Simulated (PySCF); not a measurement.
Values are calculated unless marked as measured or tabulated.
Ge2H6NO

The system: Ge2H6NO, a small molecule (built as: end group O); neutral, doublet. The structure, one conformer, was relaxed in the gas phase by PBE0-D3(BJ)/def2-SVP. No frequency run checks that it is a minimum.

SMILES: [O][N]([GeH3])[GeH3]

```csv
atom,x (Å),y (Å),z (Å)
Ge1,0.577,-0.986,1.293
N2,-0.432,0.293,0.335
Ge3,-0.325,0.819,-1.477
O4,-1.335,0.890,1.016
H5,-0.401,-2.050,1.809
H6,1.605,-1.583,0.316
H7,1.258,-0.253,2.457
H8,0.809,0.006,-2.125
H9,-0.031,2.325,-1.499
H10,-1.684,0.513,-2.124
```

EPR values by unrestricted B3LYP, IGLO-III on N O, def2-TZVP-core on Ge, pcH-1 on H (-core: s and p functions uncontracted, three tight s functions added).

Problem. Predict g and the largest hyperfine couplings. Where does the spin sit?

Solution. g = 2.0012, 2.0062, 2.0086. The spin sits on O4 (56 %, bonded to 1 N), N2 (41 %, bonded to 2 Ge + 1 O) by Mulliken populations.
```tsv
atom	isotope	isotropic (MHz)	dipolar, principal values (MHz)
O4	17O	-43.4	-182.2, 88.6, 93.5
N2	14N	16.7	-21.1, -21.0, 42.1
H5	1H	22.8	-2.7, -2.3, 4.9
H10	1H	22.7	-2.7, -2.3, 4.9
H7	1H	22.2	-2.7, -2.3, 5.0
H9	1H	22.2	-2.7, -2.3, 5.0
```

Problem. How do the isotropic couplings move with BHandHLYP?

Solution. O4 -43.4 to -74.9 MHz, N2 16.7 to 25.0 MHz, H5 22.8 to 18.1 MHz, H10 22.7 to 18.0 MHz.

Hyperfine couplings lack scalar relativity, which matters from Cu on.

Timing: of two timed runs behind this (inputs of 10 atoms), the shorter needed 2.8 min of wall time and the longer 3.2 min, on one thread of Intel Xeon Platinum 8488C. The hosts were shared, so the times are rough.
